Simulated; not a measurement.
Results of a calculation; reference values are marked as such.
The radium ion Ra2+, configuration [Rn] (the NIST ground configuration). Code: a radial shooting solver on a logarithmic mesh with Libxc functionals. Model: scalar-relativistic Kohn-Sham, SCAN, spin-polarised, spherical densities, finite nucleus; meta-GGA in the generalised Kohn-Sham scheme; Fermi nuclear charge, rms radius 5.7211 fm.

Normalised radial functions P(r) = r R(r), r in bohr:

r,6s,6p
0.001477,0.0677,0.0030
0.002387,0.0882,0.0066
0.003827,0.1066,0.0138
0.006184,0.1127,0.0286
0.009914,0.0873,0.0553
0.01602,0.0086,0.0970
0.02589,-0.1120,0.1377
0.04151,-0.1694,0.1207
0.06709,-0.0059,-0.0256
0.1076,0.2354,-0.1928
0.1738,0.0022,-0.0275
0.2787,-0.3368,0.2792
0.4503,0.2543,-0.0956
0.7278,0.3342,-0.3978
1.167,-0.6951,0.3479
1.886,-0.8032,0.8227
3.023,-0.2329,0.4169
4.885,-0.0138,0.0571
7.832,-0.0001,0.0014
12.66,0.0000,0.0000

6s: eigenvalue -47.984 eV, 5 radial nodes at r = 0.0166, 0.0678, 0.174, 0.387, 0.859 bohr, <r> = 1.68 bohr, 90 % of the charge inside 2.40 bohr. 6p: eigenvalue -29.145 eV, 4 radial nodes at r = 0.0631, 0.180, 0.419, 0.980 bohr, <r> = 2.05 bohr, 90 % of the charge inside 2.96 bohr.

Empty levels of this run are not shown, since the potential may be unsettled where no density lies.

Time and hardware: the run behind this took 0.35 s of wall time on one thread (processor not recorded).
